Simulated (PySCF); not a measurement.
Geometry:
```tsv
atom	x (Å)	y (Å)	z (Å)
C1	-2.258	-0.445	-0.380
C2	-1.236	0.644	-0.084
N3	0.073	0.411	-0.650
Si4	1.394	-0.386	0.124
N5	2.857	0.254	-0.527
H6	-3.240	-0.205	0.059
H7	-1.929	-1.414	0.027
H8	-2.397	-0.572	-1.466
H9	-1.122	0.752	1.008
H10	-1.626	1.617	-0.439
H11	0.098	0.467	-1.663
H12	1.118	-0.176	1.586
H13	1.543	-1.866	-0.088
H14	3.689	-0.321	-0.570
H15	3.084	1.238	-0.441
```

Geometry: PBE0-D3(BJ)/def2-SVP; GIAO absolute shieldings from PySCF 2.14, gas phase, non-relativistic, averaged over equivalent atoms.

At PBE/pcSseg-1 (142 basis functions, 25 s wall time on 1 thread of an Intel Xeon Platinum 8259CL, shared host):
```json
{"atoms": "C2", "σ (ppm)": "137.6"}
{"atoms": "C1", "σ (ppm)": "155.7"}
{"atoms": "N3", "σ (ppm)": "204.8"}
{"atoms": "N5", "σ (ppm)": "241.5"}
{"atoms": "Si4", "σ (ppm)": "372.7"}
{"atoms": "H12/H13", "σ (ppm)": "26.02"}
{"atoms": "H9/H10", "σ (ppm)": "28.23"}
{"atoms": "H6/H7/H8", "σ (ppm)": "30.20"}
{"atoms": "H11", "σ (ppm)": "30.83"}
{"atoms": "H14/H15", "σ (ppm)": "30.98"}
```

Task: What do these become at PBE0/pcSseg-2?

Result: 
```csv
atoms,σ at PBE0/pcSseg-2,change
C2,142.4,+4.8
C1,159.5,+3.8
N3,208.1,+3.3
N5,240.2,-1.3
Si4,375.8,+3.1
H12/H13,26.18,+0.16
H9/H10,28.31,+0.08
H6/H7/H8,30.27,+0.07
H11,30.68,-0.15
H14/H15,30.75,-0.23
```

The largest change is at C2 (sp3 CH2 bonded to N). Cost: 327 basis functions, 56 s wall time on 1 thread of an Arm Neoverse V1, shared host.
